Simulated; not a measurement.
Basis sets compared for GaH2(NMe2) (C₂H₈GaN). The state is a singlet with charge 0. Geometry r2SCAN-D4/def2-SVP. The program on 4 threads of Arm Neoverse V2 on a shared host; times are rough, and most runs start from earlier orbitals.

```
atom   x (Å)   y (Å)   z (Å)
 Ga1   1.243   1.098   0.931
  H2   0.848   2.598   1.066
  H3   2.518   0.375   1.455
  N4   0.050   0.045   0.038
  C5   0.245  -1.371  -0.184
  C6  -1.188   0.538  -0.523
  H7  -0.572  -1.972   0.266
  H8   1.195  -1.709   0.257
  H9   0.265  -1.617  -1.265
 H10  -1.302   1.616  -0.334
 H11  -1.233   0.378  -1.620
 H12  -2.069   0.022  -0.088
```

The 6-31G sets use Cartesian d functions.

Binding counts from free atoms (Ga doublet, H doublet, N quartet, C triplet) in the same basis, without a counterpoise term.

| level | functions | energy (Eh) | HOMO (eV) | LUMO (eV) | binding per atom (eV) | wall time |
| --- | --- | --- | --- | --- | --- | --- |
| HF/6-31G | 72 | -2057.6894 | -9.11 | 1.67 | 2.42 | 0.35 s |
| HF/def2-TZVP | 189 | -2058.1252 | -9.28 | 1.81 | 2.53 | 1 s |
| PBE-D4/def2-SVP | 114 | -2059.8021 | -5.12 | -1.49 | 3.57 | 0.9 s |
| PBE-D4/def2-TZVP | 189 | -2060.1998 | -5.18 | -1.58 | 3.55 | 1.4 s |
| r2SCAN-D4/def2-TZVP (with forces) | 189 | -2060.5777 | -5.37 | -1.33 | 3.50 | 3.4 s |
| PBE0-D4/def2-SVP | 114 | -2059.8645 | -6.28 | -0.74 | 3.53 | 1.1 s |
| PBE0-D4/def2-TZVP | 189 | -2060.2573 | -6.33 | -0.83 | 3.50 | 1.9 s |

Q: Estimate the rows for PBE-D4/def2-TZVPD, r2SCAN-D4/def2-TZVPD, PBE0-D4/def2-TZVPD.

A: 
| level | functions | energy (Eh) | HOMO (eV) | LUMO (eV) | binding per atom (eV) | wall time |
| --- | --- | --- | --- | --- | --- | --- |
| PBE-D4/def2-TZVPD | 237 | -2060.2012 | -5.20 | -1.62 | 3.55 | 2 s |
| r2SCAN-D4/def2-TZVPD | 237 | -2060.5789 | -5.37 | -1.34 | 3.50 | 4.2 s |
| PBE0-D4/def2-TZVPD | 237 | -2060.2585 | -6.34 | -0.87 | 3.50 | 2.9 s |
